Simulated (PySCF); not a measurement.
Here is a job for PySCF.
```python
from pyscf import gto, scf, dft

mol = gto.Mole()
mol.atom = '''
    H     0.000000    0.000000    0.000000
'''
mol.basis = 'pcseg-1'
mol.charge = 0
mol.spin = 1
mol.verbose = 4
mol.build()

mf = dft.UKS(mol)
mf.xc = 'scan'
mf.kernel()
```

Question: What does this run give for the <S^2>, HOMO energy, dipole moment, number of basis functions?

Answer: 
```json
{
 "<S^2>": "0.750",
 "HOMO energy": "-8.03 eV",
 "dipole_moment": "0.00 D",
 "number_of_basis_functions": "5"
}
```

These values belong to the state on which the SCF converged, which isn't shown to be the lowest.
